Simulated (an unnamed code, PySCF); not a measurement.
C₄H₁₄BN, neutral, multiplicity 1. Atoms are numbered in the order given.

```xyz
20

B      0.8591     0.4372     0.1229
H      1.9192    -0.1528    -0.1188
C      0.8438     1.0314     1.6281
H      1.6869     1.7331     1.7409
H      0.9821     0.2679     2.4176
H     -0.0652     1.6075     1.8823
C      0.4759     1.5113    -1.0214
H      1.2564     2.2904    -1.0345
H     -0.4762     2.0428    -0.8382
H      0.4392     1.1091    -2.0495
C     -0.1054    -1.6517    -1.1215
N     -0.2283    -0.8359     0.0897
C     -1.6178    -0.4420     0.3432
H     -0.7552    -2.5398    -1.0730
H     -0.3904    -1.0436    -1.9893
H      0.9422    -1.9528    -1.2407
H      0.0867    -1.4001     0.8808
H     -2.2767    -1.3221     0.4068
H     -1.9577     0.2046    -0.4756
H     -1.6683     0.1275     1.2785
```
Charge 0, spin multiplicity 1.

Coordinates come from a PBE0-D3(BJ)/def2-SVP optimisation.

Vertical ionisation energy (IE) and electron affinity (EA) in eV. Rows of orbital energies are one-electron estimates. Where ΔSCF, EOM or ADC give a negative EA the extra electron is unbound and the value depends on the basis.

| level | IE | EA |
|---|---|---|
| −ε(HOMO), −ε(LUMO), M06-2X/def2-TZVP (PySCF) | 8.48 | -1.14 |
| ΔSCF, PBE0/def2-SVPD (unnamed code), final states of multiplicity 2 and 2 | ? | ? |

Problem. What belongs in the gaps? (An estimate is asked for; the answer gives what the named calculation found.)

Solution. 
- ΔSCF, PBE0/def2-SVPD (unnamed code), final states of multiplicity 2 and 2, IE: 9.31
- ΔSCF, PBE0/def2-SVPD (unnamed code), final states of multiplicity 2 and 2, EA: -1.28

Problem. What vertical singlet–triplet gap does ΔSCF give with PBE0/def2-SVPD (unnamed code)? (An estimate is asked for; the answer gives what the named calculation found.)

Solution. 6.63 eV (triplet above singlet where positive).
